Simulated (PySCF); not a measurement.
Here is a job for PySCF.
```python
from pyscf import gto, scf, dft

mol = gto.Mole()
mol.atom = '''
    Cl    1.92244881   -1.90832571   -0.82010059
    Si    1.35516226    0.01986058   -0.53632054
    Cl    2.56557939    0.78134476    0.90420712
    Si   -0.88689246    0.19528931    0.02396448
    Cl   -1.64091265   -0.72905730    1.66875770
    Cl   -1.28936674    2.17107244    0.23250544
    Cl   -1.94338279   -0.49221647   -1.56342937
'''
mol.basis = 'def2-svp'
mol.spin = 1
mol.verbose = 4
mol.build()

mf = dft.ROKS(mol)
mf.xc = 'b3lyp'
mf = mf.density_fit(auxbasis='def2-universal-jkfit')
mf.kernel()
```

### Question
What does this run give for the total energy, Mulliken (on the basis functions themselves) charges in atom order, <S^2>, dipole moment?

### Answer

```
Item                                                                                                                                    Value
------------------------------------------------------------------  -------------------------------------------------------------------------
total energy                                                                                                                  -2879.383437 Ha
Mulliken (on the basis functions themselves) charges in atom order  Cl1 -0.19, Si2 0.39, Cl3 -0.19, Si4 0.56, Cl5 -0.18, Cl6 -0.19, Cl7 -0.20
<S^2>                                                                                                                                   0.750
dipole moment                                                                                                                          0.60 D
```

These values belong to the state on which the SCF converged, which isn't shown to be the lowest.

### Question
Roughly what does it cost on one core?

### Answer
about 14 core-seconds (a rough figure).
